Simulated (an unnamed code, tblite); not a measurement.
Removing and adding an electron: trans-[Ni(NH3)2(en)2]2+ (C4H22N6Ni²⁺). Charge 2, multiplicity 3. Geometry: PBE-D4/def2-SVP. The unnamed code, gas phase; energy differences of separate SCF runs; the oxidised species was run as a quartet alone; the reduced species was run as a doublet alone.

```xyz
33

Ni    0.001   -0.001   -0.001
N     0.915   -1.254    1.539
H     0.637   -2.249    1.502
H     0.695   -0.978    2.510
H     1.947   -1.284    1.518
N    -0.924    1.248   -1.537
H    -1.054    0.787   -2.452
H    -0.403    2.110   -1.767
H    -1.868    1.592   -1.298
N    -0.314    1.584    1.426
C    -1.749    1.570    1.814
C    -2.225    0.131    1.958
N    -1.941   -0.615    0.704
H     0.263    1.453    2.271
H    -0.058    2.527    1.097
H    -1.941    2.133    2.752
H    -2.330    2.087    1.021
H    -1.686   -0.369    2.790
H    -3.302    0.109    2.231
H    -2.679   -0.404    0.014
H    -2.047   -1.626    0.876
N     0.304   -1.562   -1.458
C     1.446   -1.157   -2.319
C     2.534   -0.537   -1.454
N     1.961    0.594   -0.676
H     0.534   -2.460   -1.006
H    -0.511   -1.785   -2.048
H     1.857   -2.005   -2.906
H     1.080   -0.414   -3.058
H     2.926   -1.291   -0.739
H     3.396   -0.227   -2.081
H     1.914    1.423   -1.288
H     2.621    0.871    0.066
```

The xTB rows come from tblite. HOMO above LUMO, or a gap near zero within one spin, warns that the state may not be the lowest or that an electron is smeared out. The order of the spin states hangs on the level: the singlet lies 0.36 eV below the triplet at PBE-D4/def2-TZVP, but 0.37 eV above it at r2SCAN-D4/def2-TZVP.

```tsv
level	−HOMO (eV)	vertical IE (eV)	−LUMO (eV)	vertical EA (eV)	HOMO–LUMO gap (eV)	IE − EA (eV)	remarks
GFN2-xTB	–	20.27	–	14.02	–	6.26	–
PBE-D4/def2-TZVP	12.57	15.95	10.12	6.96	2.45	8.99	gap within one spin near zero (+1 doublet), gap within one spin near zero (+3 quartet), lower spin may lie lower (+3 quartet), spin-contaminated (⟨S²⟩ 1.02) (+1 doublet)
PBE0-D4/def2-TZVP	15.61	16.46	7.91	6.40	7.70	10.05	–
```

Problem. Estimate the rows for GFN1-xTB, r2SCAN-D4/def2-TZVP.

Solution. 
```csv
level,−HOMO (eV),vertical IE (eV),−LUMO (eV),vertical EA (eV),HOMO–LUMO gap (eV),IE − EA (eV)
GFN1-xTB,–,21.71,–,14.82,–,6.90
r2SCAN-D4/def2-TZVP,13.32,16.12,9.40,–,3.92,–
```

Run but left out: r2SCAN-D4/def2-TZVP (charge +1 doublet: ⟨S²⟩ 1.08, where a pure state has 0.75). At PBE0-D4/def2-TZVP the highest occupied level of the triplet has α spin (-14.23 eV), and emptying it gives a doublet, which wasn't run; the ionisation energy to the quartet shown is then probably not the lowest one.  HOMO and LUMO are the levels of the spin that leaves or enters (xTB has no such levels and no spin-polarisation term). Other spin states of the ions may lie lower, which would lower the ionisation energy or raise the affinity. Raw xTB energy differences between charge states are shifted by several eV; the methods need an empirical correction for them.

Wall time of the runs with 33 atoms in the input: PBE-D4/def2-TZVP single point in the unnamed code (3 runs), 18 to 51 s each on 8 threads; r2SCAN-D4/def2-TZVP single point in the unnamed code (2 runs), 31 to 90 s each on 8 threads; PBE0-D4/def2-TZVP single point in the unnamed code (3 runs), 53 s to 4.6 min each on 8 threads. They ran on Arm Neoverse V1. The hosts were shared, and the unnamed code was a development build.
